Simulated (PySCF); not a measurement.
Magnetisability: Cu(THT)(OMe), C5H11CuOS

Geometry (Å), atoms numbered from 1 in this order:
```xyz
19

Cu   -0.201    1.093   -0.994
S    -0.131    0.962    1.159
C     1.397   -0.054    1.430
C     0.937   -1.456    1.808
C    -0.398   -1.690    1.109
C    -1.241   -0.476    1.449
H     1.974    0.428    2.217
H     1.965   -0.045    0.503
H     1.683   -2.193    1.512
H     0.796   -1.522    2.889
H    -0.252   -1.742    0.027
H    -0.877   -2.608    1.447
H    -2.126   -0.365    0.829
H    -1.519   -0.460    2.503
O    -0.254    0.986   -2.737
C    -0.406    2.060   -3.594
H    -1.348    2.606   -3.423
H    -0.417    1.688   -4.628
H     0.419    2.787   -3.507
```

Method used: GIAO mPW1PW91/def2-SVP (def2-TZVP on Cu) magnetisability, rotational g tensor and spin-rotation constants, non-relativistic, gas phase (PySCF). Geometry: GFN2-xTB.

(1) How diamagnetic is it, and how anisotropic?

(2) Split it along the inertial axes a, b, c into diamagnetic and paramagnetic parts about the centre of mass, with the quadrupole moment.

(3) And the rotational g tensor?

Results:

(1) Isotropic -1698 × 10⁻³⁰ J/T², or -102.3 × 10⁻⁶ cm³/mol; principal values -1870, -1633, -1592 × 10⁻³⁰ J/T², anisotropy 259 × 10⁻³⁰ J/T² (root of half the summed squared differences of the principal values). The susceptibility is in cgs units.

(2) 
```tsv
axis	χ (10⁻⁶ cm³/mol)	diamagnetic (10⁻⁶ cm³/mol)	paramagnetic (10⁻⁶ cm³/mol)	summed x² of all electrons (Å²)	quadrupole Θ (D Å)
a	-112.5	-523.2	410.7	401.9	-2.37
b	-96.0	-1953.3	1857.3	64.8	-2.66
c	-98.4	-1980.2	1881.9	58.5	+5.03
```
Anisotropies 2χaa − χbb − χcc = -30.6 and 2χbb − χaa − χcc = +18.8 × 10⁻⁶ cm³/mol. Θ is traceless in Buckingham's convention.

(3) 
```csv
axis,rotational constant (GHz),g,nuclear part,electronic part
a,3.1285,+0.0012,0.6049,-0.6037
b,0.6689,-0.0049,0.5788,-0.5837
c,0.6548,-0.0054,0.5735,-0.5789
```
Asymmetric top; isotopes 12C, 63Cu, 1H, 16O, 32S; no vibrational averaging.

Run time: the PySCF run behind this (19 atoms in its input) needed 54 s of wall time on one thread of Arm Neoverse V2, with a peak memory of 1.2 GiB. The host was shared, so the time is rough.
